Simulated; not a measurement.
Species: Np L. Configuration: [Kr] 4d8.

All-electron calculation, non-relativistic Kohn-Sham, LDA (Slater exchange, Perdew-Wang correlation), spin-unpolarised, spherical densities, point nucleus; relativity is left out, which matters for an element this heavy. Program: a radial shooting solver on a logarithmic mesh with Libxc functionals.

Energy parts (eV):
part                       energy
total                  -671506.49
kinetic                 671389.75
electron-nucleus      -1479949.23
Hartree                 146123.24
exchange-correlation     -9070.26

Orbitals (lengths in bohr, moments of r in powers of bohr; <r^-3> diverges for s and p1/2; r(max) is where P^2 peaks):
orbital  occ.  eigenvalue (eV)   r(max)      <r^2>  <r^-3>
1s          2        -105039.7  0.01080  0.0003534       -
2s          2        -20211.99  0.05842   0.005419       -
2p          6        -19642.56  0.04519   0.003976   29090
3s          2        -6809.848   0.1570    0.03184       -
3p          6        -6538.411   0.1470    0.02896    6770
3d         10        -6034.876   0.1144    0.02183    1228
4s          2        -3147.802   0.3262     0.1228       -
4p          6        -3022.727   0.3207     0.1203    2182
4d          8        -2797.280   0.3035     0.1123   382.0

The highest occupied level is 4d at -2797.3 eV. Summed over all electrons, <r^2> = 2.357 bohr^2, which gives a Langevin (diamagnetic) susceptibility term of -1.87 x 10^-6 cm^3/mol. The density falls to 0.001 e/bohr^3 at r = 0.89 bohr. The electron density at the nucleus is 5.802e+05 e/bohr^3. For comparison, the ionisation energy in NIST's Atomic Spectra Database is 2817 eV (theoretical). In exact Kohn-Sham theory the highest level is minus the ionisation energy; the functional's error, spin-orbit coupling or QED terms that a run lacks, the filling of open shells and the uncertainty of a tabulated value can all part the two.

Beside tabulated values, note that spin-unpolarised runs miss the spin-polarisation part of the exchange energy of open shells.

Time and hardware: the run behind this took 0.06 s on one thread (processor not recorded).
